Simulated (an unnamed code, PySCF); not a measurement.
Reaction R1 + 3 R2 → P1, each structure at its B3LYP-D3(BJ)/def2-SVP stationary point, reached from a drawn start (curvature not checked).
R1: C6H6 (SMILES c1ccccc1), charge 0, multiplicity 1.
P1: C6H12 (SMILES C1CCCCC1), charge 0, multiplicity 1.
R2: H2 (SMILES [H][H]), charge 0, multiplicity 1.

P less R. No zero-point or thermal terms.

Correlated levels freeze the cores.

The values were computed with the unnamed code with Gaussian orbitals; PySCF for the D3/D4 terms. No computed number here is a measurement.

```
level                   reaction energy (kcal/mol)
----------------------  --------------------------
HF/cc-pVTZ                                  -68.44
BLYP/def2-TZVPP                             -46.21
PBE0-D3(BJ)/def2-TZVPP                      -76.77
wB97X-V/def2-TZVPP                          -78.11
SCS-MP2/cc-pVDZ                             -71.20
SCS-MP2/cc-pVTZ                             -68.03
SCS-MP2/cc-pVQZ                                  ?
CCSD/cc-pVTZ                                     ?
CCSD(T)/cc-pVDZ                                  ?
```

Question: Some entries are withheld; supply them.

Answer: 
- SCS-MP2/cc-pVQZ, reaction energy (kcal/mol): -67.28
- CCSD/cc-pVTZ, reaction energy (kcal/mol): -74.86
- CCSD(T)/cc-pVDZ, reaction energy (kcal/mol): -72.30
